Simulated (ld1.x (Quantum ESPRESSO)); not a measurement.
# Hg (Z = 80): excitation energies, all-electron against ultrasoft

| Property | Result |
| --- | --- |
| Element | Hg |
| Generator | ld1.x (Quantum ESPRESSO) 7.5 |
| Type | ultrasoft |
| Functional | LDA (PZ) |
| Relativity | scalar-relativistic |
| Frozen core | [Kr] 4d10 4f14 |
| Valence charge | 20 |
| Reference configuration | 5s2 5p6 5d10 6s2 6p0 |
| Partial waves | 5s (bound): rcut 1.15, rcutus 1.20 bohr; 6s (bound): rcut 1.15, rcutus 1.20 bohr; 5p (bound): rcut 1.35, rcutus 1.65 bohr; 6p (bound, empty): rcut 1.35, rcutus 1.65 bohr; 5d (bound): rcut 1.40, rcutus 1.85 bohr; 5d channel at -0.1 Ry: rcut 1.40, rcutus 1.85 bohr |
| Local potential | all-electron potential smoothed inside 1.35 bohr (lloc = -1) |
| Core correction | a·sin(br)/r model core, default radius (core density twice the valence density) |
| Augmentation charge | PSQ, radius 0.90 bohr |

Energies are relative to the spin-unpolarised reference configuration 5s2 5p6 5d10 6s2 6p0; without spin polarisation the order of configurations can differ from experiment. Spin-polarised rows fill each open shell by Hund’s rule, majority spin first.

Its overlap operator is not positive definite in a basis up to 400 Ry (lowest eigenvalue p -0.04), so the file is unfit for use: the generalised eigenproblem breaks down once the basis is large enough, and its test numbers describe a broken file.

```tsv
valence configuration	charge	ΔE all-electron (eV)	error AE − PS (meV)
5s2 5p6 5d10 6s1 6p0	+1	11.048	-3.5
5s2 5p6 5d10 6s0 6p0	+2	30.444	-11
5s2 5p6 5d9 6s0 6p0	+3	66.256	-19
5s2 5p6 5d9 6s2 6p0	+1	15.732	-2.1
5s2 5p6 5d10 6s0 6p2	0	12.801	-5.1
5s2 5p6 5d8 6s0 6p0	+4	116.292	-38
5s2 5p6 5d10 6s0 6p1	+1	18.587	-6.4
5s2 5p6 5d10 6s1 6p0 (spin-polarised)	+1	10.887	-3.5
5s2 5p6 5d9 6s0 6p0 (spin-polarised)	+3	66.104	-19
```

Levels in the configuration 5s2 5p6 5d10 6s0 6p0:

| level | all-electron (eV) | pseudo (eV) |
| --- | --- | --- |
| 5s | -137.872 | -137.879 |
| 5p | -86.106 | -86.111 |
| 5d | -29.072 | -29.071 |

The ghost test of this file was not conclusive.

Timing: the run behind this needed 3.2 s (wall time) on one thread (processor not recorded).
